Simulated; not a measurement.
Task: All-electron atom: the uranium ion U+ in [Rn] 5f3 7s2 (the NIST ground configuration). Calculated with a radial shooting solver on a logarithmic mesh with Libxc functionals: scalar-relativistic Kohn-Sham, PBEsol, spin-unpolarised, spherical densities, point nucleus. Some entries of the table are withheld. Estimate them.

| orbital | occ. | eigenvalue (hartree) | <r^2> (bohr^2) |
|---|---|---|---|
| 1s | 2 | (1) | 0.0002613 |
| 2s | 2 | -797.8438 | 0.003906 |
| 2p | 6 | -662.4928 | 0.003497 |
| 3s | 2 | -201.6371 | 0.02503 |
| 3p | 6 | -164.0876 | 0.02687 |
| 3d | 10 | -131.6185 | 0.02237 |
| 4s | 2 | (2) | 0.1156 |
| 4p | 6 | -39.31334 | 0.1351 |
| 4d | 10 | -27.01325 | 0.1475 |
| 4f | 14 | (3) | 0.1473 |
| 5s | 2 | -11.67346 | 0.4967 |
| 5p | 6 | -7.88377 | 0.6334 |
| 5d | 10 | -3.90835 | 0.8866 |
| 6s | 2 | -2.03499 | 2.406 |
| 6p | 6 | -1.12406 | 3.668 |
| 5f | 3 | -0.39361 | 2.638 |
| 7s | 2 | -0.36625 | 15.07 |

Result: 
(1) 1s eigenvalue (hartree): -4265.893
(2) 4s eigenvalue (hartree): -51.57248
(3) 4f eigenvalue (hartree): -13.97201

Cost: the calculation behind this needed 0.2 s of wall time on one thread (processor not recorded).
